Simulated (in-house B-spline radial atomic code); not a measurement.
## Solving the quasi-particle equation for 7s of Ts VI (Ts5+)

Configuration [Rn] 5f14 6d10 7s2, start PBE0; correlation leaves out the 11 deepest shells. Computed with an all-electron radial atomic-structure program (B-spline basis): all electrons, scalar-relativistic (spin-free one-electron X2C), finite nucleus, each spin shell either full or empty, empty states to l = 9 with an (l + 1/2)⁻⁴ tail; G0W0 by contour deformation at full frequency.

The configuration is carried over from the isoelectronic series.

At the mean-field level ε = -72.996 eV the matrix elements are Σx = -26.869 eV, v_xc = -23.773 eV and Σc(ε) = -2.196 eV, and the slope of the correlation self-energy is dΣc/dω = -0.0320. The quasi-particle energy solves E = ε + Σx − v_xc + Σc(E).

What does the linearised equation give?

Z = 1/(1 − dΣc/dω) = 1/1.0320 = 0.9690. The first-order shift is Σx − v_xc + Σc(ε) = -26.869 − (-23.773) + (-2.196) = -5.292 eV, so E ≈ ε + Z × shift = -72.996 + 0.9690 × (-5.292) = -78.124 eV.

How does that compare with the full solution and with static screening?

Solving the equation at full frequency dependence gives E = -78.124 eV, where Σc = -2.033 eV and the weight is 0.969; the linearised value is off by 0 meV. Leaving Z out would give -78.288 eV. Static COHSEX puts -4.364 eV in place of Σc and gives -80.456 eV, 2.33 eV deeper.

The run behind this took 4.9 s on one thread of Intel Xeon 6975P-C (Granite Rapids). The host was shared, so the time is rough.
